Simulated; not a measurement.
Values are calculated unless marked as measured or tabulated.
All-electron atom: Th LXIV in [Ar] 3d9. Level of theory: scalar-relativistic Kohn-Sham, LB94 model potential, spin-polarised, spherical densities, finite nucleus; open shells are filled with parallel spins first (spin-orbit coupling, left out, can overturn this in heavy ions); Fermi nuclear charge, rms radius 5.7848 fm (a radial shooting solver on a logarithmic mesh with Libxc functionals).

Normalised radial functions P(r) = r R(r), r in bohr:

```
   r/bohr * 3p up (the largest magnitude, 2.83, reaches the edge; | marks zero)
 0.001179                             *
 0.001463                             *
 0.001816                             *
 0.002254                             |*
 0.002797                             |*
 0.003472                             |*
 0.004309                             | *
 0.005348                             |  *
 0.006637                             |   *
 0.008237                             |    *
  0.01022                             |      *
  0.01269                             |        *
  0.01575                             |          *
  0.01954                             |            *
  0.02426                             |              *
   0.0301                             |               *
  0.03736                             |               *
  0.04637                             |           *
  0.05755                             |     *
  0.07142                         *   |
  0.08864               *             |
     0.11      *                      |
   0.1365  *                          |
   0.1695    *                        |
   0.2103           *                 |
    0.261                   *         |
    0.324                         *   |
   0.4021                            *|
    0.499                             *
```

3p up: eigenvalue -7987.5 eV, 1 radial node at r = 0.0659 bohr, <r> = 0.152 bohr, 90 % of the charge inside 0.226 bohr.

Run time: the calculation behind this took 0.13 s on one thread (processor not recorded).
